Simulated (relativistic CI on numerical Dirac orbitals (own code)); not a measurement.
Radial Dirac CI calculation of Ho33+.

Command:

```sh
python run_levels.py task.json out
```

Input:

```
atom Ho  Z=67  charge=33  electrons=34
nucleus A=165  rms_radius_fm=5.2022
hamiltonian dirac-coulomb  breit=on  qed=on  c_scale=1
orbitals kli  potential=per-configuration
slater_scale 1
correlation none
mixing on
grid step=0.0125 r_max=4.4
scf mixing=0.2 start=green max_iterations=150 tolerance=1e-05 node_fill=0.05
configurations
  [Ar] 3d10 4s2 4p4
  [Ar] 3d10 4s 4p5
  [Ar] 3d10 4s2 4p3 4d
end
```

Output:

```
SCF 1: [Ar] 3d10 4s2 4p4
 iter      energy (Ha)   residual   last orbital (Ha)
    1    -11866.479462   6.51e+00    -77.17060
    2    -11928.215186   5.09e+00    -70.60946
    3    -12022.056523   3.16e-01    -51.65298
    4    -12022.266049   3.35e-01    -52.61768
    5    -12022.647435   1.80e-03    -51.25650
    6    -12022.647537   1.31e-03    -51.26210
    7    -12022.647617   4.89e-05    -51.26013
    8    -12022.647615   1.72e-05    -51.26020
    9    -12022.647614   1.70e-06    -51.26025
SCF 2: [Ar] 3d10 4s 4p5
 iter      energy (Ha)   residual   last orbital (Ha)
    1    -11860.923590   6.52e+00    -77.17060
    2    -11923.053503   5.10e+00    -70.57522
    3    -12017.365325   3.17e-01    -51.53711
    4    -12017.592662   3.29e-01    -52.50262
    5    -12017.958060   1.98e-03    -51.14292
    6    -12017.958150   1.40e-03    -51.14919
    7    -12017.958227   4.13e-05    -51.14768
    8    -12017.958225   1.51e-05    -51.14773
    9    -12017.958225   1.60e-06    -51.14778
SCF 3: [Ar] 3d10 4s2 4p3 4d
 iter      energy (Ha)   residual   last orbital (Ha)
    1    -11859.212614   6.52e+00    -73.27529
    2    -11921.569103   5.10e+00    -66.18346
    3    -12016.158096   3.23e-01    -46.25672
    4    -12016.398167   3.36e-01    -47.30019
    5    -12016.779473   3.04e-03    -45.90375
    6    -12016.779518   1.51e-03    -45.91329
    7    -12016.779604   5.52e-05    -45.91226
    8    -12016.779602   2.32e-05    -45.91235
    9    -12016.779601   1.91e-06    -45.91241
orbital energies (Ha): 3s -123.1829  3p1/2 -116.1386  3p3/2 -109.3525  3d3/2 -97.5001  3d5/2 -96.0018  4s -56.2641  4p1/2 -53.3202  4p3/2 -51.2603
configuration averages (Ha): Dirac-Coulomb, Breit, QED
  4s2 4p4                     -12022.647614   11.920714    8.186262
  4s 4p5                      -12017.958225   11.928594    8.157369
  4s2 4p3 4d                  -12016.779601   11.892534    8.183014
levels: no., configuration, term, J, E (cm-1), weight
   1 4s2 4p4                3P   2                0.0  0.71
   2 4s2 4p4                1S   0            65308.9  0.60
   3 4s2 4p4                3P   1           427926.5  1.00
   4 4s2 4p4                1D   2           463196.2  0.71
   5 4s2 4p4                3P   0           919728.7  0.60
   6 4s 4p5                 3P*  2          1020414.0  0.25
   7 4s2 4p3 4d             5D*  1          1033074.3  0.25
   8 4s2 4p3 4d             3P*  0          1052248.1  0.54
   9 4s2 4p3 4d             3F*  3          1055973.9  0.28
  10 4s 4p5                 3P*  2          1058045.2  0.44
  11 4s2 4p3 4d             3F*  4          1135159.5  0.45
  12 4s 4p5                 3P*  1          1184727.1  0.30
  13 4s2 4p3 4d             3D*  2          1207739.0  0.31
  14 4s2 4p3 4d             3D*  3          1233319.1  0.27
lowest total energy -12003.933300 Ha
end: converged
```

Against the reference input this run has: SCF mixing 0.2, SCF tolerance 1e-05. The reference run ends at -12003.933301 Ha with Breit and QED terms. The change (SCF mixing 0.2, SCF tolerance 1e-05) leaves the energy and the levels as they were.
